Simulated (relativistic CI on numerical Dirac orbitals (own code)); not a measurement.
**Inner-shell lines of No⁹¹⁺**

Method of calculation: Dirac-Coulomb-Breit CI, separate exchange-only KLI orbitals for each configuration, a model potential for QED, unscaled Slater integrals (own radial code, finite nucleus).

CI space (outside the closed core 1s2 2p6): 2s2 3s, 2s 3s 3p, 2s 3s 4p, 2s2 3p, 2s 3p 4p, 2s 3p2. Levels of other configurations are missing.

The table holds the strongest lines. The upper levels have an inner-shell vacancy. Auger decay, open to those above the ionisation limit, is not computed, and radiative decays to configurations outside the model are missing too. Absolute energies can be off by a few tenths of a per cent, so close lines can change order. LS names give the leading component, which can be well under half, for lower levels too. Brackets number the levels in order of energy.

| λ (Å) | Upper | Lower | A (s⁻¹) | gA (s⁻¹) |
| --- | --- | --- | --- | --- |
| 0.535213 | 2s 3s 3p 4P°_1/2 [4] | 2s2 3s 2S_1/2 [1] | 7.73e+14 | 1.55e+15 |
| 0.534756 | 2s 3s 3p 4P°_3/2 [5] | 2s2 3s 2S_1/2 [1] | 1.95e+15 | 7.79e+15 |
| 0.534581 | 2s 3p2 4P_3/2 [12] | 2s2 3p 2P°_3/2 [3] | 1.16e+15 | 4.64e+15 |
| 0.534452 | 2s 3p2 4P_1/2 [7] | 2s2 3p 2P°_1/2 [2] | 3.09e+15 | 6.17e+15 |
| 0.534362 | 2s 3p2 2P_1/2 [13] | 2s2 3p 2P°_3/2 [3] | 2.06e+15 | 4.12e+15 |
| 0.534316 | 2s 3p2 2D_5/2 [14] | 2s2 3p 2P°_3/2 [3] | 2.03e+15 | 1.22e+16 |
| 0.534034 | 2s 3p2 2D_3/2 [15] | 2s2 3p 2P°_3/2 [3] | 9.05e+14 | 3.62e+15 |
| 0.533324 | 2s 3s 3p 2P°_1/2 [6] | 2s2 3s 2S_1/2 [1] | 1.37e+15 | 2.74e+15 |
| 0.495138 | 2s 3p2 2P_1/2 [13] | 2s2 3p 2P°_1/2 [2] | 1.56e+15 | 3.12e+15 |
| 0.495015 | 2s 3s 3p 2P°_3/2 [9] | 2s2 3s 2S_1/2 [1] | 1.42e+15 | 5.70e+15 |
| 0.494856 | 2s 3p2 2D_3/2 [15] | 2s2 3p 2P°_1/2 [2] | 1.49e+15 | 5.97e+15 |
| 0.494818 | 2s 3p2 4P_5/2 [16] | 2s2 3p 2P°_3/2 [3] | 3.99e+14 | 2.40e+15 |
| 0.494544 | 2s 3p2 2P_3/2 [17] | 2s2 3p 2P°_3/2 [3] | 2.32e+15 | 9.27e+15 |
| 0.494317 | 2s 3s 3p 2P°_1/2 [10] | 2s2 3s 2S_1/2 [1] | 1.40e+15 | 2.79e+15 |
| 0.494056 | 2s 3p2 2S_1/2 [18] | 2s2 3p 2P°_3/2 [3] | 1.17e+15 | 2.34e+15 |
| 0.4937 | 2s 3s 3p 2P°_3/2 [11] | 2s2 3s 2S_1/2 [1] | 1.26e+14 | 5.04e+14 |
| 0.40785 | 2s 3p 4p 4D_3/2 [22] | 2s2 3p 2P°_1/2 [2] | 7.34e+14 | 2.93e+15 |
| 0.407504 | 2s 3s 4p 4P°_1/2 [19] | 2s2 3s 2S_1/2 [1] | 2.10e+14 | 4.20e+14 |
| 0.407499 | 2s 3s 4p 4P°_3/2 [20] | 2s2 3s 2S_1/2 [1] | 7.87e+14 | 3.15e+15 |
| 0.407398 | 2s 3p 4p 4P_1/2 [24] | 2s2 3p 2P°_1/2 [2] | 6.19e+14 | 1.24e+15 |
| 0.407319 | 2s 3p 4p 4P_3/2 [33] | 2s2 3p 2P°_3/2 [3] | 3.58e+14 | 1.43e+15 |
| 0.407305 | 2s 3p 4p 2D_5/2 [34] | 2s2 3p 2P°_3/2 [3] | 7.62e+14 | 4.57e+15 |
| 0.407181 | 2s 3p 4p 2P_1/2 [35] | 2s2 3p 2P°_3/2 [3] | 7.67e+14 | 1.53e+15 |
| 0.407149 | 2s 3p 4p 2D_3/2 [36] | 2s2 3p 2P°_3/2 [3] | 4.23e+14 | 1.69e+15 |
| 0.406634 | 2s 3s 4p 2P°_1/2 [21] | 2s2 3s 2S_1/2 [1] | 5.94e+14 | 1.19e+15 |
| 0.397765 | 2s 3p 4p 2P_1/2 [31] | 2s2 3p 2P°_1/2 [2] | 7.57e+14 | 1.51e+15 |
| 0.397723 | 2s 3p 4p 2D_3/2 [32] | 2s2 3p 2P°_1/2 [2] | 6.73e+14 | 2.69e+15 |
| 0.397596 | 2s 3s 4p 2P°_3/2 [26] | 2s2 3s 2S_1/2 [1] | 5.02e+14 | 2.01e+15 |
| 0.397546 | 2s 3s 4p 2P°_1/2 [27] | 2s2 3s 2S_1/2 [1] | 7.61e+14 | 1.52e+15 |
| 0.397539 | 2s 3p 4p 2P_3/2 [38] | 2s2 3p 2P°_3/2 [3] | 2.69e+14 | 1.08e+15 |
| 0.397468 | 2s 3p 4p 2P_1/2 [39] | 2s2 3p 2P°_3/2 [3] | 5.51e+14 | 1.10e+15 |
| 0.397431 | 2s 3p 4p 2D_5/2 [40] | 2s2 3p 2P°_3/2 [3] | 7.42e+14 | 4.45e+15 |
| 0.397209 | 2s 3p 4p 2P_3/2 [42] | 2s2 3p 2P°_3/2 [3] | 4.87e+14 | 1.95e+15 |
| 0.397026 | 2s 3p 4p 2S_1/2 [43] | 2s2 3p 2P°_3/2 [3] | 2.15e+14 | 4.31e+14 |
| 0.396803 | 2s 3s 4p 2P°_3/2 [28] | 2s2 3s 2S_1/2 [1] | 2.69e+14 | 1.08e+15 |

Run time: the calculation behind this took 0.21 s of wall time on one thread (processor not recorded).
